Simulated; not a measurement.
Reactions of CH$_{7}$AsSi, SMILES `C[SiH2][AsH2]`.

Computed with an electronic-structure code on PBE0-D4/def2-TZVP structures; ΔE is electronic, products minus reactants. CBS: MP2 limit from def2 TZ/QZ plus the TZ coupled-cluster correction, frozen cores. This one scheme is used for every species. DFT in def2-TZVPP. Triplets are unrestricted, without spin–orbit coupling. Elements past krypton have def2 core potentials. For As, Ga, Sn outer-core shells are correlated without core-valence functions, which leaves a few kJ/mol of doubt a bond. Scalar relativity is left out up to krypton. One conformer a species, not always the lowest. Close contacts that the SMILES don't draw, and that count in the energies: Ga···O 2.24 Å in `O[SiH2][CH2][GaH2]`.

| reaction | ωB97M-V (kJ/mol) | MP2/CBS(def2) (kJ/mol) | PBE-D4 (kJ/mol) | r2SCAN-D4 (kJ/mol) |
| --- | --- | --- | --- | --- |
| `C[SiH2][AsH2]` + CH₃OH → `OC[SiH2][AsH2]` + CH₄ | 7 | 9 | 6 | 7 |
| `C[SiH2][AsH2]` → `[SiH3][AsH2]` + `[CH2]` (triplet) | 480 | 494 | 483 | 456 |
| `C[SiH2][AsH2]` + `B[SiH2]O` → `B[AsH2]` + `C[SiH2][SiH2]O` | -8 | -11 | -16 | -14 |
| `C[SiH2][AsH2]` + `COB[SiH3]` → `C[SiH2]B[SiH3]` + `CO[AsH2]` | 219 | 228 | 215 | 219 |
| `C[SiH2][AsH2]` + `CC[SiH3]` → `[SiH3]CC[AsH2]` + `C[SiH3]` | 62 | 61 | 67 | 67 |
| `C[SiH2][AsH2]` + `[SiH3][CH2][SnH2][Cl]` → `C[SiH]([SiH3])[AsH2]` + `[CH3][SnH2][Cl]` | 0 | 2 | -18 | -10 |
| `C[SiH2][AsH2]` + `O[SiH2][CH2][GaH2]` → `C[SiH2][AsH]O` + `[SiH3][CH2][GaH2]` | 158 | 164 | 143 | 159 |
| `C[SiH2][AsH2]` + `[NH2][AlH2]` → `C[SiH2][NH][AlH2]` + `[AsH3]` | -28 | -25 | -14 | -23 |
| `C[SiH2][AsH2]` + `C[SiH2]O` → `C[SiH2][SiH2][AsH2]` + CH₃OH | 189 | 199 | 160 | 181 |
| `C[SiH2][AsH2]` + `F[SiH2]OP` → `PO[AsH2]` + `C[SiH2][SiH2]F` | 189 | 201 | 169 | 187 |

**Question.** Give the CCSD(T)/CBS values in the same order. (Estimate.)

**Answer.** The program gave: 9, 478, -11, 220, 61, -3, 159, -26, 186, 192 kJ/mol.

Largest T1 diagnostic: 0.014, for `COB[SiH3]`.

Wall-clock times of runs on species here (3 to 13 atoms): PBE-D4/def2-TZVPP single point (29 runs), 0.3 to 4.5 s each on 2 to 4 threads; r2SCAN-D4/def2-TZVPP single point (29 runs), 0.6 to 8.5 s each on 2 to 4 threads; PBE0-D4/def2-TZVP relaxation (29 runs), 0.85 s to 2.1 min each on 2 to 4 threads, plus one NVIDIA H100 GPU for one of the runs; PBE0-D4/def2-TZVP vibrational analysis (22 runs), 1.7 s to 3.2 min each on 2 to 4 threads, plus one NVIDIA H100 GPU for one of the runs. They ran on various AMD EPYC, Arm Neoverse and Intel Xeon processors (where recorded). Some hosts and some GPUs were shared, and the program was a development build.
